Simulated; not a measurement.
```yaml
crystal:
  periodic: [false, false, false]
  atoms:
    - {symbol: Br, position_ang: [-1.270008, -2.244215, 0.716516]}
    - {symbol: B, position_ang: [-0.370129, -0.670337, 0.206192]}
    - {symbol: C, position_ang: [0.841711, 0.117263, -0.012979]}
    - {symbol: C, position_ang: [-0.343067, 0.708960, -0.277239]}
    - {symbol: H, position_ang: [1.894493, 0.361604, -0.048793]}
    - {symbol: H, position_ang: [-0.710901, 1.662724, -0.629895]}
basis:
  gaussian: {orbitals: LANL2DZ}
hamiltonian: {xc: {name: B97M-V}}
```

```sh
$ dft run in.yaml --threads 2 --pin off --events-out ev --progress --plain --max-ram 4352MiB
```

Problem. How does the program answer? (An estimate is asked.)

Solution. The calculation gave: The input was rejected before any iteration.
```
Error: <dir> can't be read: No such file or directory (os error 2)
```
